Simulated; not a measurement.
Q: Bh, 107 electrons, occupied as [Rn] 5f14 6d3 7s2 7p2 (not the ground configuration). All-electron calculation, scalar-relativistic Kohn-Sham, PBE, spin-polarised, spherical densities, point nucleus; open shells are filled with parallel spins first (spin-orbit coupling, left out, can overturn this in heavy ions). Program: a radial shooting solver on a logarithmic mesh with Libxc functionals. Some entries of the table are withheld. Estimate them.

orbital,occ.,eigenvalue (hartree),<1/r> (bohr^-1)
1s up,1,-6276.849,169.8
1s down,1,-6276.849,169.8
2s up,1,-1249.933,39.96
2s down,1,-1249.930,39.96
2p up,3,-963.2967,29.46
2p down,3,-963.2938,29.46
3s up,1,-330.4790,14.35
3s down,1,-330.4779,14.35
3p up,3,-253.5862,11.50
3p down,3,-253.5850,11.50
3d up,5,-203.3668,10.43
3d down,5,-203.3648,10.43
4s up,1,-91.88846,6.273
4s down,1,-91.88588,6.273
4p up,3,-67.01465,5.191
4p down,3,-67.01231,5.191
4d up,5,-47.87923,4.661
4d down,5,-47.87645,4.661
4f up,7,-29.43308,4.313
4f down,7,-29.43047,4.313
5s up,1,-22.72903,2.942
5s down,1,-22.72278,2.942
5p up,3,-14.59739,2.432
5p down,3,-14.59208,2.432
5d up,5,-7.80475,2.062
5d down,5,-7.79938,2.063
6s up,1,-3.87592,1.287
6s down,1,-3.84679,1.293
6p up,3,-1.86668,0.9836
6p down,3,-1.81153,0.9923
5f up,7,-1.58450,1.574
5f down,7,-1.57007,1.580
7s up,1,-0.42954,0.4774
6d up,3,-0.37291,(1)
7s down,1,-0.35010,0.4710
6d down,0,-0.29335,(2)
7p up,2,(3),0.3149
7p down,0,(4),0.2950

A: 
(1) 6d up <1/r> (bohr^-1): 0.6394
(2) 6d down <1/r> (bohr^-1): 0.6425
(3) 7p up eigenvalue (hartree): -0.12895
(4) 7p down eigenvalue (hartree): -0.06895

The run behind this took 0.4 s (wall time) on one thread (processor not recorded).
